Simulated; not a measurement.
Reaction: H2BO (SMILES B[O], doublet) → H2BO (SMILES [BH]O, cis conformer of HBOH, doublet)
Each species at its own B3LYP-D3(BJ)/def2-TZVP minimum.

Property: isomerisation energy (electronic), in kJ/mol. Open shells are spin-unrestricted; no spin-orbit coupling. CBS(X,Y): correlation extrapolated as X^-3, Hartree-Fock from the larger set (Q,5: extrapolated as (X+1)exp(-9√X)). A bracket is a step between two methods taken in the basis named. Functionals run without relativity, which enters their misses. Double hybrids freeze cores in their MP2 part. '+ core + X2C': CCSD(T) terms for core correlation (cc-pwCVTZ) and scalar relativity (cc-pVTZ-DK).

CCSD(T)/CBS(cc-pVQZ,cc-pV5Z) + [CCSDT(Q) - CCSD(T)]/cc-pVTZ + [CCSDTQ - CCSDT(Q)]/cc-pVDZ + core + X2C gives 10.7 kJ/mol.

**Question.** What does PBE/def2-TZVPD give here, and how do the other levels compare?

**Answer.** PBE gives 29.8 kJ/mol, 19.1 kJ/mol above it. Differences of the others: r2SCAN/def2-TZVPD 13.9; B3LYP/def2-TZVPD 19.4; PBE0/def2-TZVPD 6.9; B2PLYP/def2-TZVPD 4.5; CCSD(T)/CBS(cc-pVQZ,cc-pV5Z) + core + X2C -2.8 kJ/mol. Nearer than PBE: r2SCAN/def2-TZVPD, PBE0/def2-TZVPD, B2PLYP/def2-TZVPD, CCSD(T)/CBS(cc-pVQZ,cc-pV5Z) + core + X2C.
